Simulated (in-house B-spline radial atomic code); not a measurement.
Checks on a self-consistent run for Fm⁵⁺, [Rn] (5f5/2)1 (5f7/2)8. Computed with a B-spline radial code for spherical atoms: Dirac-Hartree-Fock, average of the jj configuration, Fermi nucleus of rms radius 5.88517 fm.

```tsv
orbital	q	ε (Eh)	<1/r>	<r²>	small-component weight
1s1/2	2	-5258.85470	143.397	0.000205096	0.15514
2s1/2	2	-1024.37485	37.0057	0.00297538	0.037226
2p1/2	2	-990.01375	37.0014	0.00201046	0.037447
2p3/2	4	-774.96979	25.1062	0.00316353	0.030474
3s1/2	2	-270.62877	13.3215	0.0193118	0.012943
3p1/2	2	-254.87485	13.2323	0.0172066	0.012915
3p3/2	4	-203.82957	10.0834	0.0232018	0.010876
3d3/2	4	-179.50051	9.96652	0.0172663	0.010733
3d5/2	6	-169.80845	9.38897	0.0188417	0.010245
4s1/2	2	-75.86061	5.70182	0.0880136	0.0048264
4p1/2	2	-68.51727	5.59294	0.0869215	0.0047281
4p3/2	4	-54.50240	4.54565	0.111759	0.0039943
4d3/2	4	-42.95742	4.3651	0.108892	0.0037612
4d5/2	6	-40.47018	4.16242	0.116586	0.0035817
4f5/2	6	-25.22484	3.90913	0.105728	0.0032106
4f7/2	8	-24.61015	3.83942	0.108859	0.0031456
5s1/2	2	-20.01208	2.56067	0.363526	0.0016325
5p1/2	2	-16.83574	2.45505	0.386571	0.0015392
5p3/2	4	-13.32272	2.06019	0.495865	0.0012634
5d3/2	4	-8.45503	1.84934	0.594045	0.0010552
5d5/2	6	-8.17693	1.76211	0.643021	0.0009829
5f5/2	1	-2.89487	1.33508	1.11763	0.0005995
5f7/2	8	-2.88418	1.3066	1.15578	0.00057683
6s1/2	2	-4.94461	1.10509	1.66649	0.00042904
6p1/2	2	-3.81664	1.00745	1.9635	0.00036489
6p3/2	4	-3.15343	0.853956	2.56913	0.00028232
```

Electron-electron repulsion V_ee = 12073.3453 hartree.

Question: What total energy follows from the eigenvalues?

Answer: The eigenvalues count the repulsion twice, so E = Σqε - V_ee = -22785.163 - 12073.345 = -34858.508 hartree; the run printed -34858.508.

Question: Does the Dirac virial theorem hold?

Answer: For a point nucleus E = -2c²Σq·w, with w the small-component weight. Here Σq·w = 0.92664 and c = 137.0360, so the ratio E/(-2c²Σq·w) is 1.001608; the finite nucleus accounts for the departure from 1.

Question: What diamagnetic shielding (Lamb formula) and susceptibility (Langevin formula) do the radii give?

Answer: σ = (α²/3)Σq<1/r> = 917.922/(3·137.036²) = 16294 ppm, and χ = -0.79199×10⁻⁶·Σq<r²> = -32.81×10⁻⁶ cm³/mol with Σq<r²> = 41.427 bohr². Both are non-relativistic formulas without the paramagnetism of open shells; for so heavy an element the full relativistic shielding is larger by tens of per cent and can be twice as large.

Timing: the calculation behind this took 1.4 s of wall time on one thread (processor not recorded).
